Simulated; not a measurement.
Compare A (`O/C([SiH3])=C/S`) with its isomer B (`CSC1O[SiH2]1`).

Gas-phase electronic energies from the program, PBE0-D4/def2-TZVP geometries. CCSD(T)/CBS adds triple-zeta CCSD(T) − MP2 to the extrapolated MP2 energy (def2 sets, frozen cores). DFT in def2-TZVPP. Each species was taken in one conformer, which may not be the lowest.

**Question.** Which isomer does CCSD(T)/CBS put lower? Give the gap. (Estimate.)

**Answer.** The program gave: B, by 34.5 kJ/mol.

**Question.** Give E(B) − E(A) in kJ/mol with B2PLYP, CCSD(T)/def2-TZVPP, BLYP-D4, MP2/def2-TZVPP, PBE0-D4, ωB97M-V, CCSD/def2-TZVPP. (Estimate.)

**Answer.** The program gave: B2PLYP -32.5, CCSD(T)/def2-TZVPP -29.3, BLYP-D4 -24.0, MP2/def2-TZVPP -40.8, PBE0-D4 -33.5, ωB97M-V -33.1, CCSD/def2-TZVPP -28.6. None reverses the order clearly.

**Question.** Does the order hold for the free energy at 298.15 K (harmonic terms from PBE0-D4)? (Best estimate.)

**Answer.** The program gave: Yes: G(B) − G(A) = -22.4 kJ/mol, for one conformer each.

Largest T1 diagnostic: 0.014.

In def2-TZVPP, CCSD(T) changes the Hartree–Fock value by −15.8 kJ/mol (the triples alone add −0.7 kJ/mol) and MP2 changes it by −27.3 kJ/mol. At CCSD(T), def2-SVP lies +35.7 kJ/mol from the extrapolated value and def2-TZVPP +5.2 kJ/mol.

Wall-clock times of runs on species here (11 atoms): BLYP-D4/def2-TZVPP single point (2 runs), 1.9 to 2.5 s each; PBE0-D4/def2-TZVP vibrational analysis (2 runs), 2.8 to 2.9 min each. They ran on 4 threads of Arm Neoverse V1 or Arm Neoverse V2. The hosts were shared with other jobs. The program was a development build.
